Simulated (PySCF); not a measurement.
I3Pb, charge -1, singlet, at a GFN2-xTB geometry (such geometries of metal compounds can be far from the true shape) (core potentials on I, Pb).

PySCF was given this input:
```python
from pyscf import gto, scf, dft

mol = gto.Mole()
mol.atom = '''
    Pb   -0.00801113   -0.00941235    0.81054775
    I     0.42898299   -2.52528977   -0.44320013
    I     1.98287322    1.63760001   -0.37950125
    I    -2.39946163    0.90225226   -0.43135362
'''
mol.basis = 'def2-svp'
mol.ecp = {'I': 'def2-svp', 'Pb': 'def2-svp'}
mol.charge = -1
mol.verbose = 4
mol.build()

mf = dft.RKS(mol)
mf.xc = 'm062x'
mf = mf.density_fit(auxbasis='def2-universal-jkfit')
mf.kernel()
mf.analyze()
```

Question: Estimate the HOMO-LUMO gap that DF-M062X/def2-SVP run with PySCF returns for this input.

Answer: 6.55 eV

Question: Predict the number of basis functions from DF-M062X/def2-SVP.

Answer: 104

Question: What is the computed nuclear repulsion energy (DF-M062X/def2-SVP)?

Answer: 530.2071 Eh

Question: What total energy does DF-M062X/def2-SVP give?

Answer: -1085.8928 Eh

Question: What HOMO energy does DF-M062X/def2-SVP give?

Answer: -3.58 eV
